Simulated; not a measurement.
Correlation energies from several functionals, in hartree. Species: Ag [Kr] 4d10 5s1; Zr37+ [He] 2s1; Ar3+ [Ne] 3s2 3p3; Hs+ [Rn] 5f14 6d5 7s2. Method: non-relativistic Kohn-Sham, exchange-only B88, spin-polarised, spherical densities, point nucleus; computed with a radial shooting solver on a logarithmic mesh with Libxc functionals. Every spin shell is full or empty, so the densities are truly spherical. Functionals are evaluated on that one density, not self-consistently.

| functional | Ag | Zr37+ | Ar3+ | Hs+ |
|---|---|---|---|---|
| PW92 | -4.4387 | -0.34750 | -1.2297 | -11.617 |
| VWN5 | -4.4584 | -0.34825 | -1.2361 | -11.662 |
| PZ | -4.4362 | -0.34794 | -1.2231 | -11.628 |
| Wigner | -2.4899 | -0.11939 | -0.71115 | -5.7261 |
| PBE | -2.4696 | -0.058856 | -0.56374 | -7.0200 |
| LYP | -2.3632 | -0.094202 | -0.62037 | -5.9379 |
| P86 | -2.7989 | -0.23694 | -0.64529 | -7.8545 |
| PW91 | -2.6676 | -0.089815 | -0.62556 | -7.5057 |
| AM05 | -4.1302 | -0.30433 | -1.1154 | -11.019 |
| OP (B88) | -2.2924 | -0.090685 | -0.59334 | -5.8493 |
| TPSS | -2.4705 | -0.057343 | -0.57007 | -7.0138 |
| SCAN | -2.4741 | -0.062748 | -0.56406 | -7.0906 |
| r2SCAN | -2.4881 | -0.062891 | -0.56965 | -7.0915 |

Timing: 4 timed runs behind this took 0.04 to 0.25 s of wall time each, on one thread (processor not recorded).
